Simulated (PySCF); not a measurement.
## J couplings in `[BiH2][BH]OC`, CH₆BBiO

Cartesian coordinates in Å; atom numbers follow the order of the lines, from 1:
```xyz
10

C     1.302    0.905    0.099
O     1.029   -0.398    0.547
B     0.006   -1.182    0.201
Bi   -1.699   -0.693   -1.376
H     1.457    1.555    0.973
H     0.479    1.312   -0.509
H     2.228    0.895   -0.496
H    -0.014   -2.283    0.706
H    -2.899   -1.165   -0.129
H    -1.840    1.036   -0.893
```

Calculated values (PySCF 2.14 with density-fitted X2C routines): indirect couplings, PBE0/pcJ-1 (dyall-v2z on Bi), no solvent, Gaussian nuclear model, PBE0-D3(BJ)/def2-SVP geometry.

Non-relativistic values:
```csv
coupling,atoms,J (Hz)
"1J(209Bi,11B)",Bi4 – B3,-36.6
"1J(209Bi,1H)",Bi4 – H9/H10,117.6
"2J(209Bi,17O)",Bi4 – O2,9.0
"2J(209Bi,1H)",Bi4 – H8,63.4
"3J(209Bi,13C)",Bi4 – C1,5.7
"4J(209Bi,1H)",Bi4 – H5/H6/H7,-0.5
```

Question: What do two-component X2C with spin–orbit coupling give?

Answer: 
```json
{"coupling": "1J(209Bi,11B)", "atoms": "Bi4 – B3", "with spin–orbit (Hz)": "-604.9"}
{"coupling": "1J(209Bi,1H)", "atoms": "Bi4 – H9/H10", "with spin–orbit (Hz)": "-1041.3"}
{"coupling": "2J(209Bi,17O)", "atoms": "Bi4 – O2", "with spin–orbit (Hz)": "4.8"}
{"coupling": "2J(209Bi,1H)", "atoms": "Bi4 – H8", "with spin–orbit (Hz)": "26.1"}
{"coupling": "3J(209Bi,13C)", "atoms": "Bi4 – C1", "with spin–orbit (Hz)": "-44.4"}
{"coupling": "4J(209Bi,1H)", "atoms": "Bi4 – H5/H6/H7", "with spin–orbit (Hz)": "3.1"}
```

The largest listed coupling, 1J(209Bi,1H), ends at -8.85 times its non-relativistic value. Equivalent partners are averaged, as under fast rotation. In the static structure 4J(209Bi,1H) spreads over 0.9, 2.3, 6.1 Hz. Couplings to strongly quadrupolar nuclei (209Bi) are seldom resolved in solution.

Run times: of two timed runs behind this (inputs of 10 atoms), the shorter took 3.4 min of wall time and the longer 4.7 min, on one thread of Arm Neoverse V2. The hosts were shared with other jobs.
